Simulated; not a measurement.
Cost and result for the atomization energy of `[SiH3]C[CH2][GaH2]` (13 atoms, 12 bonds).

Z-matrix (Å, degrees):
```
Si
C 1 1.866
H 1 1.520 2 104.1
H 1 1.486 2 112.4 3 113.7
H 1 1.486 2 117.2 3 -117.8
C 2 1.536 1 105.9 3 -45.1
H 2 1.096 1 107.8 3 73.2
H 2 1.095 1 112.3 3 -169.4
Ga 6 1.998 2 108.2 1 50.9
H 6 1.095 2 111.2 1 172.0
H 6 1.094 2 110.7 1 -69.6
H 9 1.577 6 116.7 2 55.5
H 9 1.572 6 122.9 2 -131.0
```

The species carries charge 0 and has multiplicity 1. Correlated methods include outer-core shells of Ga, which these sets cover unevenly. Scalar relativity is left out up to krypton. The structure was optimised at the PBE0-D4/def2-TZVP level. It is one conformer, not always the lowest. Program: an electronic-structure code. All runs use 4 threads of an Arm Neoverse V1 on a shared host. Times are those of one run each, without the atoms' runs, and a repeat can differ threefold. Electronic energies, without spin–orbit coupling; frozen cores. CCSD(T)/CBS adds CCSD(T) − MP2 in def2-TZVPP to the MP2 limit, and its time is that of the two runs behind it. T1 = 0.012. With those shells the extrapolation isn't a true limit. B3LYP takes the VWN-RPA correlation (the form of Gaussian; ORCA's B3LYP/G).

CCSD(T)/CBS is a level of theory with its own doubt, some kJ/mol a heavy atom from the limit and from the frozen cores, so smaller differences don't rank the functionals.

| level | functions | wall time | atomization (kJ/mol) | difference from CCSD(T)/CBS | per bond |
| --- | --- | --- | --- | --- | --- |
| revPBE-D4/def2-TZVPP | 278 | 3 s | 4125.6 | -78.7 | -6.6 |
| PBE-D4/def2-TZVPP (with forces) | 278 | 3.7 s | 4194.8 | -9.5 | -0.8 |
| PBE0-D4/def2-TZVPP | 278 | 4.8 s | 4179.0 | -25.3 | -2.1 |
| BHLYP-D4/def2-TZVPP | 278 | 4.9 s | 4127.6 | -76.7 | -6.4 |
| r2SCAN-D4/def2-TZVPP (with forces) | 278 | 7.5 s | 4201.3 | -3.0 | -0.2 |
| B3LYP-D4/def2-TZVPP (with forces) | 278 | 8 s | 4180.9 | -23.4 | -1.9 |
| r2SCANh-D4/def2-TZVPP | 278 | 8.5 s | 4190.6 | -13.7 | -1.1 |
| B2PLYP/def2-TZVPP | 278 | 8.5 s | 4135.8 | -68.5 | -5.7 |
| CCSD(T)/def2-SVP | 123 | 10 s | 3994.0 | -210.3 | -17.5 |
| ωB97M-V/def2-TZVPP (with forces) | 278 | 17 s | 4196.6 | -7.7 | -0.6 |
| MP2/def2-QZVPP | 543 | 40 s | 4167.2 | -37.1 | -3.1 |
| CCSD(T)/def2-TZVPP | 278 | 4.9 min | 4123.4 | -80.9 | -6.7 |
| CCSD(T)/CBS(def2) | – | 5.5 min | 4204.3 | 0.0 | 0.0 |

From BLYP to BHLYP (50 % exact exchange), in def2-TZVPP and without D4, the atomization energy moves by +20.1 kJ/mol. At CCSD(T), def2-SVP lies −210.3 kJ/mol from the extrapolated value and def2-TZVPP −80.8 kJ/mol: correlation converges slowly with the basis, and small sets miss more of it in the bonded molecule than in its fragments. The D4 term adds +48.7 kJ/mol with B3LYP and +25.5 kJ/mol with PBE0; it sums over pairs of atoms, weighted by their polarisabilities, and B3LYP, whose exchange is more repulsive, gets the larger term.
